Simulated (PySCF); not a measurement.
Several orderings of computed values.

Each SMILES stands for a single optimised conformer of the isolated species, non-relativistic unless stated. Electronic properties by PySCF.

Dipoles, sizes and rotational constants follow the conformer. The torsions of the flexible species, by atom-mapped SMILES:
- `[CH3:1][CH:2]([CH3:3])[S:4][SiH3:5]`: C1–C2–S4–Si5 164°
- `[O:1]=[C:2]=[N:3][c:4]1[cH:5][cH:6][cH:7][c:8]([F:9])[cH:10]1`: C2–N3–C4–C5 0°
- `[SiH3:1][CH2:2][GeH2:3][N:4]([SiH3:5])[SiH2:6][PH2:7]`: Si1–C2–Ge3–N4 -39°, C2–Ge3–N4–Si5 -72°, Ge3–N4–Si6–P7 -119°, H–P7–Si6–N4 -74°, H–P7–Si6–N4 -167°
- `[CH:1]#[C:2][SiH2:3][N:4]([SiH3:5])[SiH2:6][O:7][CH3:8]`: C2–Si3–N4–Si5 122°, Si3–N4–Si6–O7 -20°, N4–Si6–O7–C8 133°
- `[CH:1]#[C:2][Si@@H:3]([O:4][SiH3:5])[SiH2:6][NH:7][CH3:8]`: C2–Si3–O4–Si5 -27°, C2–Si3–Si6–N7 61°, Si3–Si6–N7–C8 -62°
- `[CH3:1][C:2](=[O:3])[N:4]([SiH3:5])[GeH3:6]`: C1–C2–N4–Si5 0°

The conformers of `C/N=C/[SiH]1O[SiH2]O[SiH2]O1` and `C[Si@@]1(C(F)(F)F)CCC[Si@@H]1F` aren't listed.

Task: Rank by smallest rotational constant, lowest first (PBE0-D3(BJ)/def2-SVP).
A. `N(c1cccc(F)c1)=C=O`
B. `CC(C)S[SiH3]`
C. `C#C[SiH2]N([SiH3])[SiH2]OC`
D. `[SiH3][CH2][GeH2][N]([SiH3])[SiH2]P`

Result: D (0.498 GHz), A (0.597 GHz), C (0.660 GHz), B (1.506 GHz).

Task: Rank by electronic spatial extent ⟨r²⟩ about the centre of nuclear charge, lowest first (CAM-B3LYP/def2-SVPD at PBE0-D3(BJ)/def2-SVP geometries).
A. `C#C[Si@@H](O[SiH3])[SiH2]NC`
B. `CC(=O)[N]([SiH3])[GeH3]`
C. `CC(C)S[SiH3]`
D. `[SiH3][CH2][GeH2][N]([SiH3])[SiH2]P`
E. `C#C[SiH2]N([SiH3])[SiH2]OC`

Result: C (878 bohr²), B (1218 bohr²), E (1843 bohr²), A (2292 bohr²), D (2502 bohr²).

Task: Rank by lowest triplet excitation (Tamm–Dancoff), lowest first (TDA CAM-B3LYP/def2-SVPD at PBE0-D3(BJ)/def2-SVP geometries).
A. `[SiH3][CH2][GeH2][N]([SiH3])[SiH2]P`
B. `C#C[SiH2]N([SiH3])[SiH2]OC`
C. `C/N=C/[SiH]1O[SiH2]O[SiH2]O1`
D. `C[Si@@]1(C(F)(F)F)CCC[Si@@H]1F`
E. `C#C[Si@@H](O[SiH3])[SiH2]NC`

Result: C (3.56 eV), E (4.66 eV), B (4.90 eV), D (5.10 eV), A (5.50 eV).

Task: By how much do the two ends of that ranking differ?

Result: By 1.94 eV, between `[SiH3][CH2][GeH2][N]([SiH3])[SiH2]P` and `C/N=C/[SiH]1O[SiH2]O[SiH2]O1`.

Task: Rank by lowest singlet excitation, highest first (TDDFT CAM-B3LYP/def2-SVPD at PBE0-D3(BJ)/def2-SVP geometries).
A. `CC(C)S[SiH3]`
B. `C#C[Si@@H](O[SiH3])[SiH2]NC`
C. `[SiH3][CH2][GeH2][N]([SiH3])[SiH2]P`
D. `C/N=C/[SiH]1O[SiH2]O[SiH2]O1`
E. `C[Si@@]1(C(F)(F)F)CCC[Si@@H]1F`

Result: C (5.89 eV), E (5.77 eV), A (5.66 eV), B (5.08 eV), D (4.39 eV).

Task: By how much do the two ends of that ranking differ?

Result: By 1.50 eV, between `[SiH3][CH2][GeH2][N]([SiH3])[SiH2]P` and `C/N=C/[SiH]1O[SiH2]O[SiH2]O1`.

Task: Rank by static isotropic polarisability, highest first (CAM-B3LYP/def2-SVPD at PBE0-D3(BJ)/def2-SVP geometries).
A. `C/N=C/[SiH]1O[SiH2]O[SiH2]O1`
B. `CC(=O)[N]([SiH3])[GeH3]`
C. `C#C[Si@@H](O[SiH3])[SiH2]NC`
D. `[SiH3][CH2][GeH2][N]([SiH3])[SiH2]P`
E. `[SiH3]SC(C)C`
F. `C#C[SiH2]N([SiH3])[SiH2]OC`

Result: D (154.4 au), C (125.8 au), F (120.3 au), A (110.3 au), B (91.4 au), E (87.9 au).

Task: By how much do the two ends of that ranking differ?

Result: By 66.5 au, between `[SiH3][CH2][GeH2][N]([SiH3])[SiH2]P` and `CC(C)S[SiH3]`.

Task: Rank by HOMO–LUMO gap, lowest first (CAM-B3LYP/def2-SVPD at PBE0-D3(BJ)/def2-SVP geometries).
A. `C#C[Si@@H](O[SiH3])[SiH2]NC`
B. `CC(=O)[N]([SiH3])[GeH3]`
C. `C#C[SiH2]N([SiH3])[SiH2]OC`
D. `C/N=C/[SiH]1O[SiH2]O[SiH2]O1`
E. `C1[Si@@](C(F)(F)F)([Si@@H](F)CC1)C`

Result: A (8.13 eV), D (8.83 eV), E (9.22 eV), C (9.55 eV), B (9.90 eV).

Task: Give the two extremes of that set in kcal/mol.

Result: `C#C[Si@@H](O[SiH3])[SiH2]NC`: 187 kcal/mol; `CC(=O)[N]([SiH3])[GeH3]`: 228 kcal/mol.

Wall time of the runs: PBE0-D3(BJ)/def2-SVP geometry optimisation (4 runs, 14 to 21 atoms), 70 s to 7.8 min each on one thread; TDDFT CAM-B3LYP/def2-SVPD (7 runs, 15 to 21 atoms), 73 s to 15 min each on 1 to 2 threads. They ran on various AMD EPYC and Arm Neoverse processors (where recorded). This isn't a like-for-like benchmark. Some hosts were shared with other jobs.
